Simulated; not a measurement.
Gas-phase electronic energies from the program, PBE0-D4/def2-TZVP geometries. CCSD(T)/CBS is the MP2 limit (def2-TZVPP, def2-QZVPP) plus CCSD(T) − MP2 in def2-TZVPP, frozen cores. One conformer a species, not always the lowest.

Reaction (ligand exchange at the Si–C bond): `CB(C)C[SiH3]` + `[NH2][AlH][Cl]` → `[SiH3][NH][AlH][Cl]` + `CB(C)C`

`CB(C)C[SiH3]`:

Z-matrix (Å, degrees):
```
C
B 1 1.570
H 1 1.092 2 115.3
H 1 1.099 2 107.9 3 -119.9
H 1 1.095 2 111.8 3 125.2
C 2 1.569 1 119.5 3 -167.5
C 2 1.557 1 120.7 3 14.5
H 6 1.093 2 114.1 1 -151.2
H 6 1.093 2 114.2 1 -24.6
H 6 1.100 2 106.5 1 92.3
Si 7 1.882 2 108.7 1 83.8
H 7 1.095 2 113.4 1 -32.9
H 7 1.095 2 113.7 1 -158.8
H 11 1.488 7 110.7 2 58.4
H 11 1.488 7 110.6 2 178.3
H 11 1.488 7 110.7 2 -61.6
```

`[NH2][AlH][Cl]`:

```xyz
6

N    -0.677    0.560   -0.458
Al    0.577   -0.469    0.215
Cl    0.673   -0.640    2.304
H    -0.816    0.715   -1.444
H    -1.353    1.075    0.081
H     1.596   -1.240   -0.698
```

`[SiH3][NH][AlH][Cl]`:

Cartesian coordinates in Å:
```
Si 1.320 -0.203 0.497
N -0.364 -0.505 0.228
Al -1.594 0.380 -0.688
Cl -1.044 2.138 -1.680
H 1.621 -0.050 1.947
H 2.162 -1.321 -0.013
H 1.679 1.047 -0.215
H -0.706 -1.345 0.680
H -3.074 -0.141 -0.757
```

`CB(C)C`:

Cartesian coordinates in Å:
```
C -1.063 -0.085 -1.153
B -0.008 0.029 0.002
C -0.332 -0.583 1.409
C 1.384 0.706 -0.251
H -0.950 0.649 -1.954
H -2.097 -0.077 -0.796
H -0.920 -1.076 -1.610
H 0.549 -0.922 1.962
H -1.085 -1.374 1.399
H -0.759 0.240 2.004
H 1.362 1.515 -0.986
H 2.032 -0.073 -0.681
H 1.888 1.050 0.656
```

| species | CCSD(T)/CBS(def2) energy (Eh) |
| --- | --- |
| `CB(C)C[SiH3]` | -434.67777 |
| `[NH2][AlH][Cl]` | -758.40905 |
| `[SiH3][NH][AlH][Cl]` | -1048.70845 |
| `CB(C)C` | -144.39267 |

Work out ΔE.

ΔE = (-1048.70845) + (-144.39267) − (-434.67777) − (-758.40905) = -0.01430 Eh = -37.5 kJ/mol.

Largest T1 diagnostic among the species: 0.010.

In def2-TZVPP, CCSD(T) changes the Hartree–Fock value by +14.0 kJ/mol (the triples alone add +1.9 kJ/mol) and MP2 changes it by +13.9 kJ/mol. From BLYP to BHLYP (50 % exact exchange), in def2-TZVPP and without D4, ΔE moves by −5.1 kJ/mol. Leaving LDA and LC-ωPBE aside and taking each functional with its dispersion term where it has one, the values, not all of them listed here, spread over 14.7 kJ/mol, from BHLYP-D4 to revPBE-D4.

Wall times of runs on species here (6 to 16 atoms): PBE-D4/def2-TZVPP single point (4 runs), 0.9 to 4.1 s each; BHLYP-D4/def2-TZVPP single point (4 runs), 1.1 to 6 s each; revPBE-D4/def2-TZVPP single point (4 runs), 1 to 9 s each; MP2/def2-QZVPP single point (4 runs), 4.4 to 42 s each; PBE0-D4/def2-TZVP relaxation (4 runs), 8.5 s to 2.2 min each; PBE0-D4/def2-TZVP vibrational analysis (4 runs), 23 s to 4.9 min each. They ran on 2 to 4 threads of Arm Neoverse V1 or Intel Xeon 6975P-C (where recorded). Some hosts were shared, and the program was a development build.
